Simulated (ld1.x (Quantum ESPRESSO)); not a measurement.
An odd input for ld1.x (Quantum ESPRESSO) 7.5 (Es)

Command:

```bash
ld1.x < Es.in > Es.out
```

Input:

```
&input
   title='Es', zed=99., rel=2, dft='PZ', iswitch=3, isic=1,
   config='[Rn] 5f10 6d2 7s1 7p0', rel_dist='average',
   nld=5, rlderiv=2.60, eminld=-7.0, emaxld=5.0, deld=0.02
 /
 &inputp
   pseudotype=2, tm=.true., lloc=2,
   nlcc=.true.,
   file_pseudopw='Es.UPF', file_wfcaegen='ae.wfc', file_wfcncgen='nc.wfc', file_beta='beta', file_chi='chi'
 /
3
6S  1  0   2.00   0.00  1.20  1.20  0.0
6P  2  1   6.00   0.00  1.55  1.55  0.0
6D  3  2   2.00   0.00  2.40  2.40  0.0
 &test
   configts(1)='6s2 6p6 6d2 7s1 7p0'
 /
```

Output:

```
Program LD1 v.7.5

 %%%%%%%%%%%%%%%%%%%%%%%%%%%%%%%%%%%%%%%%%%%%%%%%%%%%%%%%%%%%%%%%%%%%%%%%%%%%%%
     Error in routine ld1_readin (1):
     SIC available with all-electron only
 %%%%%%%%%%%%%%%%%%%%%%%%%%%%%%%%%%%%%%%%%%%%%%%%%%%%%%%%%%%%%%%%%%%%%%%%%%%%%%

     stopping ...
```

Q: This input was made by a single change from one that runs to its end. What was changed?

A: The change: self-interaction correction asked for in a generation. The program refuses the input: "ld1_readin: SIC available with all-electron only".
